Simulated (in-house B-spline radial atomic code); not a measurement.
**Ionising Es+ with different functionals**

Computed with a radial B-spline atomic code at the basis-set limit: four-component Dirac-Coulomb Hamiltonian, Fermi nucleus of rms radius 5.85048 fm, spin-restricted, spherical fractional occupations for the functionals. The ionisation energy is the difference of two self-consistent energies, [Rn] 5f11 7s1 → [Rn] 5f11, without Breit or QED terms; ε is the level of the shell that loses the electron (mean over j).

Hybrids are left out here: with spherical fractional occupations of an open shell their exact exchange keeps a self-interaction that integer-occupation calculations don't have.

```json
{"method": "LDA VWN5", "rung": "LDA", "ΔSCF (eV)": "12.73", "-ε(7s) (eV)": "9.76"}
{"method": "relativistic LDA", "rung": "LDA", "ΔSCF (eV)": "12.68", "-ε(7s) (eV)": "9.72"}
{"method": "LDA PW92", "rung": "LDA", "ΔSCF (eV)": "12.73", "-ε(7s) (eV)": "9.76"}
{"method": "LDA exchange-only", "rung": "LDA", "ΔSCF (eV)": "11.80", "-ε(7s) (eV)": "8.83"}
{"method": "PBE", "rung": "GGA", "ΔSCF (eV)": "12.47", "-ε(7s) (eV)": "9.45"}
{"method": "PBEsol", "rung": "GGA", "ΔSCF (eV)": "?", "-ε(7s) (eV)": "?"}
{"method": "BLYP", "rung": "GGA", "ΔSCF (eV)": "12.61", "-ε(7s) (eV)": "9.52"}
{"method": "RPBE", "rung": "GGA", "ΔSCF (eV)": "12.38", "-ε(7s) (eV)": "9.30"}
{"method": "PW91", "rung": "GGA", "ΔSCF (eV)": "12.52", "-ε(7s) (eV)": "9.48"}
{"method": "BP86", "rung": "GGA", "ΔSCF (eV)": "12.52", "-ε(7s) (eV)": "9.65"}
{"method": "AM05", "rung": "GGA", "ΔSCF (eV)": "?", "-ε(7s) (eV)": "?"}
{"method": "OLYP", "rung": "GGA", "ΔSCF (eV)": "12.28", "-ε(7s) (eV)": "9.05"}
```

Problem. What does AM05 give?

Solution. ΔSCF 12.35 eV, and -ε(7s) = 9.41 eV.

Problem. What does PBEsol give?

Solution. ΔSCF 12.38 eV, and -ε(7s) = 9.45 eV.

Problem. How do they compare with the NIST value?

Solution. NIST lists 12.2 eV ± 0.4 (semi-empirical, ground level to ground level). Errors run from -0.40 to +0.53 eV; all lie within about twice that uncertainty, so the table can't rank the methods.

Time and hardware: 12 timed runs behind this took 3.2 to 3.6 s of wall time each (median 3.5 s), on one thread (processor not recorded).
